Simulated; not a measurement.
Computed with an electronic-structure code on PBE0-D4/def2-TZVP structures; ΔE is electronic, products minus reactants. CCSD(T)/CBS adds triple-zeta CCSD(T) − MP2 to the extrapolated MP2 energy (def2 sets, frozen cores). This one scheme is used for every species. Functionals use def2-TZVPP. One conformer a species, not always the lowest.

Consider the redistribution: `CO[SiH](S)Cl` + `Cl[Si]Cl` → `CO[SiH](Cl)Cl` + `S[Si]Cl`.

```csv
level,ΔE (kJ/mol)
PBE-D4,-22.1
revPBE-D4,-22.5
```

Problem. What does CCSD(T)/CBS give? (An estimate is asked.)

Solution. Computed: -23.6 kJ/mol. The listed levels differ from it by 1.5, 1.1 kJ/mol.

Largest T1 diagnostic among the species: 0.014.

Leaving LDA and LC-ωPBE aside and taking each functional with its dispersion term where it has one, the values, not all of them listed here, spread over 4.6 kJ/mol, from r2SCAN-D4 to ωB97M-V.

CCSD(T)/CBS has its own doubt, a few kJ/mol and more with outer-core shells, so smaller differences from it don't rank the levels.

Wall times of runs on species here: PBE0-D4/def2-TZVP vibrational analysis (4 runs), 4.3 s to 2.3 min each. They ran on 2 to 4 threads of various AMD EPYC and Arm Neoverse processors (where recorded), plus one NVIDIA H100 GPU for one of the runs. Some shared hosts and GPUs; development build.
